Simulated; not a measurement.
Molecular dynamics of Cl4Ti

Input:

```yaml
crystal:
  periodic: [false, false, false]
  atoms:
    - { symbol: Ti, position_ang: [0.000463, 0.0, 0.000478] }
    - { symbol: Cl, position_ang: [0.000188, 0.0, 2.166851] }
    - { symbol: Cl, position_ang: [2.04303, 0.0, -0.721403] }
    - { symbol: Cl, position_ang: [-1.02069, 1.768839, -0.721763] }
    - { symbol: Cl, position_ang: [-1.02069, -1.768839, -0.721763] }
basis:
  gaussian: { orbitals: def2-SVP }
hamiltonian:
  xc: r2scan
md:
  timestep: 2.0
  n_steps: 141
  ensemble: nvt_langevin
  temperature: 300.0
  initial_velocities: maxwell_boltzmann
  seed: 299932
  friction: 0.02
  temperature_schedule:
    - { n_steps: 34, end_temperature: 300.0 }
    - { n_steps: 106, end_temperature: 75.0 }
```

Run as:

```bash
$ dft run input.yaml --threads 2 --pin off --max-ram 3072MiB --backend cpu --events-out ev --progress --plain --runs-dir out
```

It starts from a relaxed structure.

Output, in part (one step line in 3, the closing report, with atoms numbered from 0):

```
md step     0: t =     0.00 fs  T =   240.0 K (target 300.0 K)  F+E_penalty+E_count = -73191.47133158 eV  E_kin = 0.155112 eV  (27 SCF iters)
md step     3: t =     6.00 fs  T =   287.4 K (target 300.0 K)  F+E_penalty+E_count = -73191.44496359 eV  E_kin = 0.185762 eV  (31 SCF iters)
md step     6: t =    12.00 fs  T =   223.4 K (target 300.0 K)  F+E_penalty+E_count = -73191.37847723 eV  E_kin = 0.144407 eV  (32 SCF iters)
md step     9: t =    18.00 fs  T =   271.3 K (target 300.0 K)  F+E_penalty+E_count = -73191.35152402 eV  E_kin = 0.175354 eV  (32 SCF iters)
md step    12: t =    24.00 fs  T =   327.0 K (target 300.0 K)  F+E_penalty+E_count = -73191.32706221 eV  E_kin = 0.211337 eV  (33 SCF iters)
md step    15: t =    30.00 fs  T =   214.0 K (target 300.0 K)  F+E_penalty+E_count = -73191.31705662 eV  E_kin = 0.138296 eV  (32 SCF iters)
md step    18: t =    36.00 fs  T =   374.1 K (target 300.0 K)  F+E_penalty+E_count = -73191.36325603 eV  E_kin = 0.241777 eV  (32 SCF iters)
md step    21: t =    42.00 fs  T =   277.9 K (target 300.0 K)  F+E_penalty+E_count = -73191.40568631 eV  E_kin = 0.179606 eV  (32 SCF iters)
md step    24: t =    48.00 fs  T =   330.8 K (target 300.0 K)  F+E_penalty+E_count = -73191.41597379 eV  E_kin = 0.213800 eV  (32 SCF iters)
md step    27: t =    54.00 fs  T =   237.4 K (target 300.0 K)  F+E_penalty+E_count = -73191.38675328 eV  E_kin = 0.153435 eV  (32 SCF iters)
md step    30: t =    60.00 fs  T =   210.4 K (target 300.0 K)  F+E_penalty+E_count = -73191.35094222 eV  E_kin = 0.135985 eV  (33 SCF iters)
md step    33: t =    66.00 fs  T =   174.3 K (target 300.0 K)  F+E_penalty+E_count = -73191.33611557 eV  E_kin = 0.112666 eV  (33 SCF iters)
md step    36: t =    72.00 fs  T =   235.3 K (target 296.8 K)  F+E_penalty+E_count = -73191.35895322 eV  E_kin = 0.152103 eV  (32 SCF iters)
md step    39: t =    78.00 fs  T =   275.1 K (target 290.4 K)  F+E_penalty+E_count = -73191.39238966 eV  E_kin = 0.177824 eV  (33 SCF iters)
md step    42: t =    84.00 fs  T =   312.9 K (target 284.1 K)  F+E_penalty+E_count = -73191.37533232 eV  E_kin = 0.202223 eV  (32 SCF iters)
md step    45: t =    90.00 fs  T =   209.1 K (target 277.7 K)  F+E_penalty+E_count = -73191.28972384 eV  E_kin = 0.135135 eV  (33 SCF iters)
md step    48: t =    96.00 fs  T =   193.0 K (target 271.3 K)  F+E_penalty+E_count = -73191.26239993 eV  E_kin = 0.124746 eV  (34 SCF iters)
md step    51: t =   102.00 fs  T =   211.5 K (target 265.0 K)  F+E_penalty+E_count = -73191.31549710 eV  E_kin = 0.136719 eV  (33 SCF iters)
md step    54: t =   108.00 fs  T =   303.0 K (target 258.6 K)  F+E_penalty+E_count = -73191.36995278 eV  E_kin = 0.195798 eV  (30 SCF iters)
md step    57: t =   114.00 fs  T =   288.9 K (target 252.2 K)  F+E_penalty+E_count = -73191.38485202 eV  E_kin = 0.186706 eV  (33 SCF iters)
md step    60: t =   120.00 fs  T =   254.5 K (target 245.9 K)  F+E_penalty+E_count = -73191.36009030 eV  E_kin = 0.164456 eV  (32 SCF iters)
md step    63: t =   126.00 fs  T =   232.0 K (target 239.5 K)  F+E_penalty+E_count = -73191.31964835 eV  E_kin = 0.149969 eV  (32 SCF iters)
md step    66: t =   132.00 fs  T =   140.1 K (target 233.1 K)  F+E_penalty+E_count = -73191.29817588 eV  E_kin = 0.090566 eV  (33 SCF iters)
md step    69: t =   138.00 fs  T =   179.5 K (target 226.8 K)  F+E_penalty+E_count = -73191.31698718 eV  E_kin = 0.116041 eV  (32 SCF iters)
md step    72: t =   144.00 fs  T =   187.1 K (target 220.4 K)  F+E_penalty+E_count = -73191.35798622 eV  E_kin = 0.120891 eV  (34 SCF iters)
md step    75: t =   150.00 fs  T =   206.9 K (target 214.0 K)  F+E_penalty+E_count = -73191.39749306 eV  E_kin = 0.133751 eV  (31 SCF iters)
md step    78: t =   156.00 fs  T =   249.2 K (target 207.7 K)  F+E_penalty+E_count = -73191.40629580 eV  E_kin = 0.161057 eV  (31 SCF iters)
md step    81: t =   162.00 fs  T =   346.7 K (target 201.3 K)  F+E_penalty+E_count = -73191.39007507 eV  E_kin = 0.224093 eV  (32 SCF iters)
md step    84: t =   168.00 fs  T =   252.5 K (target 194.9 K)  F+E_penalty+E_count = -73191.36800079 eV  E_kin = 0.163201 eV  (32 SCF iters)
md step    87: t =   174.00 fs  T =   230.4 K (target 188.6 K)  F+E_penalty+E_count = -73191.37305033 eV  E_kin = 0.148932 eV  (32 SCF iters)
md step    90: t =   180.00 fs  T =   147.4 K (target 182.2 K)  F+E_penalty+E_count = -73191.37840159 eV  E_kin = 0.095288 eV  (32 SCF iters)
md step    93: t =   186.00 fs  T =    92.3 K (target 175.8 K)  F+E_penalty+E_count = -73191.37900335 eV  E_kin = 0.059679 eV  (31 SCF iters)
md step    96: t =   192.00 fs  T =   108.3 K (target 169.5 K)  F+E_penalty+E_count = -73191.37833926 eV  E_kin = 0.069975 eV  (32 SCF iters)
md step    99: t =   198.00 fs  T =   166.7 K (target 163.1 K)  F+E_penalty+E_count = -73191.37496072 eV  E_kin = 0.107730 eV  (32 SCF iters)
md step   102: t =   204.00 fs  T =   186.0 K (target 156.7 K)  F+E_penalty+E_count = -73191.37411363 eV  E_kin = 0.120208 eV  (32 SCF iters)
md step   105: t =   210.00 fs  T =   234.0 K (target 150.4 K)  F+E_penalty+E_count = -73191.37841131 eV  E_kin = 0.151250 eV  (32 SCF iters)
md step   108: t =   216.00 fs  T =   241.8 K (target 144.0 K)  F+E_penalty+E_count = -73191.40559034 eV  E_kin = 0.156278 eV  (32 SCF iters)
md step   111: t =   222.00 fs  T =   273.3 K (target 137.6 K)  F+E_penalty+E_count = -73191.43874104 eV  E_kin = 0.176617 eV  (31 SCF iters)
md step   114: t =   228.00 fs  T =   286.5 K (target 131.2 K)  F+E_penalty+E_count = -73191.45116991 eV  E_kin = 0.185160 eV  (31 SCF iters)
md step   117: t =   234.00 fs  T =   243.6 K (target 124.9 K)  F+E_penalty+E_count = -73191.43251943 eV  E_kin = 0.157465 eV  (31 SCF iters)
md step   120: t =   240.00 fs  T =   219.1 K (target 118.5 K)  F+E_penalty+E_count = -73191.40908887 eV  E_kin = 0.141585 eV  (32 SCF iters)
md step   123: t =   246.00 fs  T =   258.1 K (target 112.1 K)  F+E_penalty+E_count = -73191.41345800 eV  E_kin = 0.166836 eV  (32 SCF iters)
md step   126: t =   252.00 fs  T =   239.8 K (target 105.8 K)  F+E_penalty+E_count = -73191.42643372 eV  E_kin = 0.154962 eV  (32 SCF iters)
md step   129: t =   258.00 fs  T =   126.9 K (target 99.4 K)  F+E_penalty+E_count = -73191.42475703 eV  E_kin = 0.082044 eV  (32 SCF iters)
md step   132: t =   264.00 fs  T =   111.2 K (target 93.0 K)  F+E_penalty+E_count = -73191.41317803 eV  E_kin = 0.071868 eV  (30 SCF iters)
md step   135: t =   270.00 fs  T =    94.2 K (target 86.7 K)  F+E_penalty+E_count = -73191.39678369 eV  E_kin = 0.060898 eV  (32 SCF iters)
md step   138: t =   276.00 fs  T =    56.7 K (target 80.3 K)  F+E_penalty+E_count = -73191.39163903 eV  E_kin = 0.036632 eV  (32 SCF iters)
md step   141: t =   282.00 fs  T =    78.5 K (target 75.0 K)  F+E_penalty+E_count = -73191.40122476 eV  E_kin = 0.050729 eV  (31 SCF iters)
Total energy: -73191.40126921 eV, -2689.7343857297 hartree
Atom 0 at     0.223314    -0.007735     0.057888 Å, force     0.167130     0.519113     0.874978 eV/Å
Atom 1 at     0.321966     0.294792     2.252649 Å, force    -0.017762    -0.249155    -0.739869 eV/Å
Atom 2 at     2.228203    -0.231318    -0.708593 Å, force     0.064268    -0.025559    -0.003425 eV/Å
Atom 3 at    -0.547131     1.889033    -0.697860 Å, force    -0.077997    -0.351492    -0.088515 eV/Å
Atom 4 at    -0.873090    -1.815830    -0.421091 Å, force    -0.135639     0.107094    -0.043169 eV/Å
Dipole moment:    -0.020688    -0.040811    -0.073590 e Å
```

All steps were run. The schedule's set-point averaged 147 K over the second half and the system 193 K, so it lags behind the ramp. A run of 0.28 ps of so small a system gives no equilibrium averages.

The same pairs are bonded in the first frame and the last. Pairs count as bonded within 1.25 times the sum of covalent radii (0.12 Å more for H–H).

Last frame:

```xyz
5
Properties=species:S:1:pos:R:3
Ti 0.223 -0.008 0.058
Cl 0.322 0.295 2.253
Cl 2.228 -0.231 -0.709
Cl -0.547 1.889 -0.698
Cl -0.873 -1.816 -0.421
```

Time of the run: 15 min on 2 threads of Arm Neoverse V2, with other jobs on the host, peak memory 0.19 GiB.
